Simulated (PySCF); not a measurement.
Predicted microwave data (PBE0-D3(BJ)/def2-SVP geometry optimisation, gas phase in PySCF 2.14.0) for one isomer of C3H9BrOSi:

| Property | Result |
| --- | --- |
| Rotational constants | A = 2216, B = 1436, C = 1134 MHz |
| Dipole components | \|μa\| = 0.33 D, \|μb\| = 1.46 D, \|μc\| = 0.05 D |
| Inertial defect | -134.23 u·Å² |
| κ | -0.44 |

Task: Which candidate fits, each taken in the one conformer that was computed?
A. `[CH3:1][C:2]([CH3:3])([Br:4])[SiH2:5][OH:6]` with C1–C2–Si5–O6 58°, C2–Si5–O6–H 54°
B. `[CH3:1][CH2:2][CH2:3][O:4][SiH2:5][Br:6]` with C1–C2–C3–O4 180°, C2–C3–O4–Si5 169°, C3–O4–Si5–Br6 -56°

Result: A. It is CC(C)(Br)[SiH2]O, an asymmetric top, point group C1. The candidates at the same level (rigid rotor, commonest isotopes):

```json
{"SMILES": "CC(C)(Br)[SiH2]O", "A (MHz)": "2216", "B (MHz)": "1436", "C (MHz)": "1134", "μa (D)": "0.33", "μb (D)": "1.46", "μc (D)": "0.05", "Δ (u·Å²)": "-134.23", "point group": "C1", "rotor": "asymmetric top"}
{"SMILES": "CCCO[SiH2]Br", "A (MHz)": "3654", "B (MHz)": "700.8", "C (MHz)": "609.4", "μa (D)": "1.29", "μb (D)": "0.32", "μc (D)": "0.70", "Δ (u·Å²)": "-30.26", "point group": "C1", "rotor": "near-prolate asymmetric top"}
```

`CCCO[SiH2]Br` has A 65 % too high. No structure here is proved a minimum.

Timing: of two timed runs behind this (PBE0-D3(BJ)/def2-SVP geometry optimisation; inputs of 15 atoms), the shorter took 65 s of wall time and the longer 66 s, on one thread of Arm Neoverse N1 (where recorded). Some hosts were shared with other jobs.
